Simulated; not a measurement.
nido-2,3-C2B4H8 (F for H, site c on C) (C2H7B4F). Charge 0, multiplicity 1. Geometry B3LYP-D4/def2-SVP, basis def2-TZVP.

| run | HOMO (eV) | LUMO (eV) |
| --- | --- | --- |
| A | -7.10 | -1.16 |
| B | -10.48 | 1.76 |
| C | -6.91 | -1.38 |
| D | -9.19 | 0.68 |
| E | -7.96 | -0.43 |
| F | -7.57 | -0.81 |

LC-ωPBE has ω = 0.4 bohr⁻¹. HSE06 is defined as in plane-wave codes, on full-range PBE exchange. Another isomer (singlet) lies 1.58 eV lower at PBE0-D4/def2-TZVP; other spin states weren't run for this one.

**Question.** The runs used CAM-B3LYP, HSE06, LC-ωPBE, PBE, PBE0, r2SCAN. Estimate which is which.

**Answer.** A r2SCAN (0 % exact exchange); B LC-ωPBE (range-separated); C PBE (0 % exact exchange); D CAM-B3LYP (range-separated); E PBE0 (25 % exact exchange); F HSE06 (range-separated). Exact exchange lowers occupied and raises empty levels; among semilocal functionals meta-GGAs tend to open the gap a little, and such runs are hard to tell apart. The gap grows from 5.52 eV (PBE) to 12.24 eV (LC-ωPBE).

Time and hardware: 6 timed runs behind this (inputs of 14 atoms) needed 3.2 to 5 s of wall time each (median 3.8 s), on 4 threads of Arm Neoverse V1. Of these: LC-wPBE/def2-TZVP single point, 3.2 s; PBE0-D4/def2-TZVP single point, 3.9 s. This isn't a like-for-like benchmark. The hosts were shared, and the program was a development build.
